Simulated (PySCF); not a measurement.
C2H8BF2N (SMILES CNC.FBF), singlet, geometry from GFN2-xTB.

Input for PySCF:
```python
from pyscf import gto, scf, dft, solvent

mol = gto.M(
    atom='''
B     0.15821246   -0.61014350   -0.82782184
H    -0.35060432   -1.66559223   -1.02874659
F     1.44487790   -0.67256169   -0.36845431
F     0.02989982    0.28299148   -1.86135234
C    -0.07447018    1.43835263    0.73740554
N    -0.68698896    0.14587352    0.42710144
C    -0.78629531   -0.70449773    1.60920414
H    -0.64192902    1.97129702    1.50247088
H     0.94088996    1.26320988    1.08782584
H    -0.02604053    2.03435536   -0.17094511
H    -1.61372686    0.30790033    0.03719496
H    -1.32221239   -0.20036140    2.41608503
H     0.22142675   -0.94910390    1.94084687
H    -1.29834990   -1.62909953    1.35326883
''',
    basis='6-31g',
    verbose=4,
)

mf = dft.RKS(mol)
mf.xc = 'pbe0'
mf = mf.PCM()
mf.with_solvent.method = 'IEF-PCM'
mf.with_solvent.eps = 35.688
mf.with_solvent.vdw_scale = 1.0
mf.kernel()
```

Problem. Give the Mulliken (on the basis functions themselves) charges in atom order at the level PBE0/6-31G, IEF-PCM(acetonitrile) in PySCF.

Solution. B1 0.71, H2 -0.18, F3 -0.42, F4 -0.43, C5 -0.35, N6 -0.69, C7 -0.35, H8 0.21, H9 0.22, H10 0.21, H11 0.42, H12 0.21, H13 0.21, H14 0.22

Problem. Predict the HOMO energy from PBE0/6-31G, IEF-PCM(acetonitrile).

Solution. -8.18 eV

Problem. Give the total energy at the level PBE0/6-31G, IEF-PCM(acetonitrile).

Solution. -359.9965 Eh

Problem. What is the computed HOMO-LUMO gap (PBE0/6-31G, IEF-PCM(acetonitrile))?

Solution. 11.16 eV

Problem. What is the computed number of basis functions (PBE0/6-31G, IEF-PCM(acetonitrile))?

Solution. 70

Problem. What dipole moment does PBE0/6-31G, IEF-PCM(acetonitrile) give?

Solution. 7.39 D
